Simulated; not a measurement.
Species: Ho4+. Configuration: [Kr] 4d10 4f9.5 5s1.5 5p6 (fractional occupations, a model configuration). Method: scalar-relativistic Kohn-Sham, MS2 meta-GGA, spin-polarised, spherical densities, finite nucleus; open shells are filled with parallel spins first (spin-orbit coupling, left out, can overturn this in heavy ions); meta-GGA in the generalised Kohn-Sham scheme; Fermi nuclear charge, rms radius 5.2022 fm; computed with a radial shooting solver on a logarithmic mesh with Libxc functionals.

Unscreened Slater integrals over Kohn-Sham orbitals (eV). They are taken over the spin-up orbitals. Empty in this configuration: 5d.

integral,value
"F0(4f,4f)",33.595
"F2(4f,4f)",15.997
"F4(4f,4f)",10.040
"F6(4f,4f)",7.2240
"F0(4f,5p)",20.996
"F2(4f,5p)",7.1902
"G2(4f,5p)",3.5568
"G4(4f,5p)",2.7974
"F0(4f,5s)",23.330
"G3(4f,5s)",4.1902
"F0(4f,5d)",16.476
"F2(4f,5d)",4.3717
"F4(4f,5d)",2.1711
"G1(4f,5d)",1.9579
"G3(4f,5d)",1.6512
"G5(4f,5d)",1.2748
"F0(5p,5p)",17.478
"F2(5p,5p)",9.5044
"F0(5p,5s)",18.568
"G1(5p,5s)",12.522
"F0(5p,5d)",14.738
"F2(5p,5d)",7.4090
"G1(5p,5d)",8.8292
"G3(5p,5d)",5.5050
"F0(5s,5s)",19.967
"F0(5s,5d)",15.302
"G2(5s,5d)",5.7822
"F0(5d,5d)",13.089
"F2(5d,5d)",6.9814
"F4(5d,5d)",4.6755

Derived for the open shells (J is the average intra-shell exchange parameter used in DFT+U). 4f: F4/F2 = 0.628, F6/F2 = 0.452, J = (286 F2 + 195 F4 + 250 F6)/6435 = 1.296 eV.

Run time: the calculation behind this took 0.24 s of wall time on one thread (processor not recorded).
